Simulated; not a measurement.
Input:

Input:
```yaml
crystal:
  periodic: [false, false, false]
  atoms:
    - {symbol: C, position_ang: [-1.39021031, -0.64841379, 1.00566775]}
    - {symbol: C, position_ang: [-0.61698583, 0.42726344, 0.26481970]}
    - {symbol: F, position_ang: [-1.25630931, 0.71903126, -0.93264633]}
    - {symbol: C, position_ang: [0.82179664, -0.00549832, 0.03098808]}
    - {symbol: O, position_ang: [1.61717138, -0.09439175, 0.92946768]}
    - {symbol: O, position_ang: [1.09687490, -0.30006465, -1.24752609]}
    - {symbol: H, position_ang: [-1.44270428, -1.55691893, 0.40484790]}
    - {symbol: H, position_ang: [-0.89788714, -0.87332865, 1.95108082]}
    - {symbol: H, position_ang: [-2.40214268, -0.29721984, 1.20389170]}
    - {symbol: H, position_ang: [-0.57715098, 1.34961727, 0.84881318]}
    - {symbol: H, position_ang: [2.02669552, -0.57788799, -1.27920265]}
basis:
  gaussian:
    orbitals: def2-TZVP
hamiltonian:
  xc: b3lyp
  dispersion: d3bj
phonons: {temperatures: {t_min: 298.15, t_max: 298.15, t_step: 100}}
```

**Question.** Predict the final energy.

**Answer.** -367.80455 Eh (B3LYP-D3(BJ)/def2-TZVP). The basis has 216 functions. The run takes very roughly 7 core-minutes.
